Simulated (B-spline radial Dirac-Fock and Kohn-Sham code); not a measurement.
**Scattering functions of Fm⁹⁶⁺**

System: the Fm⁹⁶⁺ ion, [He] 2s2.

The computed values come from a B-spline atomic structure program: Dirac-Fock densities. f₀ is the Fourier transform of the spherical electron density, S the Waller-Hartree incoherent function, and s = sin θ/λ. The electron scattering factor follows from the Mott-Bethe formula f_e = 0.023934 Å⁻¹·(Z − f₀)/s².

```tsv
s (Å⁻¹)	f₀	S	f_e (Å)
0	4.000	0.000	–
0.05	4.000	0.000	919.067
0.1	4.000	0.001	229.767
0.15	3.999	0.002	102.119
0.2	3.998	0.004	57.443
0.25	3.997	0.005	36.764
0.3	3.996	0.008	25.531
0.35	3.995	0.011	18.757
0.4	3.993	0.014	14.361
0.45	3.991	0.018	11.348
0.5	3.989	0.022	9.192
0.6	3.984	0.031	6.383
0.7	3.979	0.043	4.690
0.8	3.972	0.055	3.591
0.9	3.965	0.070	2.838
1	3.957	0.086	2.299
1.1	3.948	0.104	1.900
1.2	3.938	0.123	1.597
1.4	3.916	0.166	1.173
1.6	3.891	0.214	0.899
1.8	3.862	0.267	0.710
2	3.831	0.325	0.575
2.5	3.742	0.486	0.369
3	3.639	0.665	0.256
3.5	3.524	0.853	0.188
4	3.400	1.043	0.145
5	3.137	1.405	0.093
6	2.871	1.715	0.065
```

f₀ starts at the number of electrons, 4. The sum of ⟨r²⟩ over the electrons is 0.005956 bohr². For an ion f_e diverges as s goes to zero, because of the net charge.
